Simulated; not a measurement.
Results of a calculation; reference values are marked as such.
Charge is removed step by step from the 4d down level of neutral actinium, starting from [Kr] 4d(up 5, down 5) 4f14 5s2 5p6 5d10 6s2 6p6 6d1 7s2. Level of theory: scalar-relativistic Kohn-Sham, PBE, spin-polarised, spherical densities, point nucleus; open shells are filled with parallel spins first (spin-orbit coupling, left out, can overturn this in heavy ions) (a radial shooting solver on a logarithmic mesh with Libxc functionals).

removed (e) = 0: E - E(0) (eV) 0.000; eigenvalue (eV) -629.20; E minus straight line (eV) 0.000
removed (e) = 0.1: E - E(0) (eV) 62.983; eigenvalue (eV) -632.48; E minus straight line (eV) -1.508
removed (e) = 0.2: E - E(0) (eV) 126.29; eigenvalue (eV) -635.78; E minus straight line (eV) -2.688
removed (e) = 0.3: E - E(0) (eV) 189.94; eigenvalue (eV) -639.11; E minus straight line (eV) -3.537
removed (e) = 0.4: E - E(0) (eV) 253.91; eigenvalue (eV) -642.46; E minus straight line (eV) -4.051
removed (e) = 0.5: E - E(0) (eV) 318.22; eigenvalue (eV) -645.84; E minus straight line (eV) -4.230
removed (e) = 0.6: E - E(0) (eV) 382.88; eigenvalue (eV) -649.24; E minus straight line (eV) -4.070
removed (e) = 0.7: E - E(0) (eV) 447.87; eigenvalue (eV) -652.66; E minus straight line (eV) -3.569
removed (e) = 0.8: E - E(0) (eV) 513.20; eigenvalue (eV) -656.11; E minus straight line (eV) -2.725
removed (e) = 0.9: E - E(0) (eV) 578.88; eigenvalue (eV) -659.57; E minus straight line (eV) -1.536
removed (e) = 1: E - E(0) (eV) 644.91; eigenvalue (eV) -663.05; E minus straight line (eV) 0.000

Removing the whole electron costs 644.91 eV by Delta-SCF, against 629.20 eV from minus the eigenvalue at the starting occupation. Slater's transition state (half an electron removed) gives 645.84 eV. Integrating minus the eigenvalue over the occupation (Janak's theorem) gives 645.94 eV. In this scalar-relativistic scheme the density is built from large components alone, so the theorem holds only approximately. The mean slope of the eigenvalue, de/dn, is 33.9 eV per electron.

Run times: 11 timed runs behind this took 0.29 to 0.36 s of wall time each (median 0.31 s), on one thread (processor not recorded).
